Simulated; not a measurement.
Reactions of `[CH3][SnH2][GeH3]`.

Computed with an electronic-structure code on PBE0-D4/def2-TZVP structures; ΔE is electronic, products minus reactants. CCSD(T)/CBS is the MP2 limit (def2-TZVPP, def2-QZVPP) plus CCSD(T) − MP2 in def2-TZVPP, frozen cores. This one scheme is used for every species. Double bonds are as drawn, so ΔE can hold a change between cis and trans. DFT in def2-TZVPP. B3LYP here is the variant with VWN-RPA as its local correlation; programs differ in this. def2 core potentials past Kr. For Ga, Ge, Sn outer-core shells are correlated without core-valence functions, which leaves a few kJ/mol of doubt a bond. Scalar relativity is left out up to krypton. Each species was taken in one conformer, which may not be the lowest.

| reaction | CCSD(T)/CBS(def2) (kcal/mol) |
| --- | --- |
| `[CH3][SnH2][GeH3]` + `CN[SiH2]O` → `C[N]([GeH3])[SiH2]O` + `[CH3][SnH3]` | 9.9 |
| `[CH3][SnH2][GeH3]` + `[F][GeH]` → `[CH3][Ge][F]` + `[GeH3][SnH3]` | -5.3 |
| `[CH3][SnH2][GeH3]` → `[CH3][SnH3]` + `[GeH2]` | ? |
| `[CH3][SnH2][GeH3]` + `[OH][AlH2]` → `[CH3][SnH2][O][AlH2]` + GeH₄ | ? |
| `[CH3][SnH2][GeH3]` + H₂ → `[GeH3][SnH3]` + CH₄ | -9.0 |
| `[CH3][SnH2][GeH3]` + `C/C=N\[SiH3]` → `[SiH3]/N=[CH]\[GeH3]` + `[CH3][SnH2][CH3]` | 15.8 |
| `[CH3][SnH2][GeH3]` + `CNBF` → `C[N]([GeH3])BF` + `[CH3][SnH3]` | 11.7 |
| `[CH3][SnH2][GeH3]` + `C#[C][GaH][Cl]` → `[Cl][GaH][GeH3]` + `C#[C][SnH2][CH3]` | ? |
| `[CH3][SnH2][GeH3]` + `BS` → `B[S][GeH3]` + `[CH3][SnH3]` | 2.8 |
| `[CH3][SnH2][GeH3]` + `C[SiH2][GeH3]` → `C[SiH2][SnH2][CH3]` + `[GeH3][GeH3]` | 1.8 |

Q: Fill in the missing values. (An estimate is asked.)

A: The calculation gave: `[CH3][SnH2][GeH3]` → `[CH3][SnH3]` + `[GeH2]`: +52.8 kcal/mol; `[CH3][SnH2][GeH3]` + `[OH][AlH2]` → `[CH3][SnH2][O][AlH2]` + GeH₄: +2.2 kcal/mol; `[CH3][SnH2][GeH3]` + `C#[C][GaH][Cl]` → `[Cl][GaH][GeH3]` + `C#[C][SnH2][CH3]`: +5.9 kcal/mol.

Largest T1 diagnostic: 0.015, for `BS`.

Wall times of runs on species here (2 to 14 atoms): PBE0-D4/def2-TZVPP single point (26 runs), 0.05 to 6 s each on 2 to 4 threads, plus one NVIDIA H100 GPU for 2 of the runs; PBE0-D4/def2-TZVP vibrational analysis (23 runs), 0.15 s to 3 min each on 2 to 4 threads. They ran on various AMD EPYC, Arm Neoverse and Intel Xeon processors (where recorded). Some hosts and some GPUs were shared with other jobs. The program was a development build.
